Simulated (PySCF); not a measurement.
An unknown shows these calculated signals:

¹H NMR (400 MHz, computed): δ 5.47 (q, 1H), 4.43 (s, 3H), 3.60 (d, 3H), 3.39 (s, 3H), 0.17 (br s, 2H).

¹³C{¹H} NMR (computed): δ 197.1 (C), 34.0 (CH3).

One conformer, no solvent model, no relativistic terms, one averaged value for each set of equivalent atoms. NMR shieldings at PBE0/pcSseg-1/GIAO; structure optimised with GFN2-xTB; PySCF 2.14.0 with density-fitted response routines.

Shifts are taken against calculated references (same method and geometry level): ¹H (σ = 31.72 ppm) and ¹³C (σ = 186.93 ppm) vs TMS.

Task: Which of these does the molecule contain: a (CH3)2CH unit, an ester, an N-methyl group, an NH or NH2 group, a tert-butyl group, a Si–H bond?

Result: 
- A (CH3)2CH unit: no.
- An ester: no.
- An N-methyl group: yes (δC 34.0; δH 3.39 (s)).
- An NH or NH2 group: yes (δH 0.17 (br s)).
- A tert-butyl group: no.
- A Si–H bond: yes (δH 4.43 (s)).

The data belong to `CN([SiH3])C(=O)[Si@H](N)[SiH3]`, C$_{2}$H$_{12}$N$_{2}$OSi$_{3}$; they needn't prove each group on their own.

Carbon signals by region: 1 in the far downfield region (above 160 ppm), 1 below 50 ppm. Above 160 ppm: 197.1, carbonyl carbon.

OH and NH positions are those of a molecule without intermolecular hydrogen bonds; in solution they move with solvent, concentration and temperature, and exchange usually removes their couplings. Shifts are as computed. Against solution values, carbons near 30 ppm lie about +3 ppm off and those near 130 ppm about +5 ppm. Of 1211 compounds with measured shifts, 218 miss one by over three times the rms of a fit or turn the order of signals round; such compounds aren't used in these exercises. No couplings were computed; multiplicities are counted from neighbouring protons, with m where these are inequivalent, close in shift, in a saturated or five-membered ring or joined by F or P, and br s for small geminal =CH2 splittings.

Cost: the PBE0/pcSseg-1 NMR shielding run behind this (20 atoms in its input) needed 2.6 min of wall time on one thread of Intel Xeon at 2.5 GHz, with a peak memory of 1 GiB. The host was shared with other jobs.
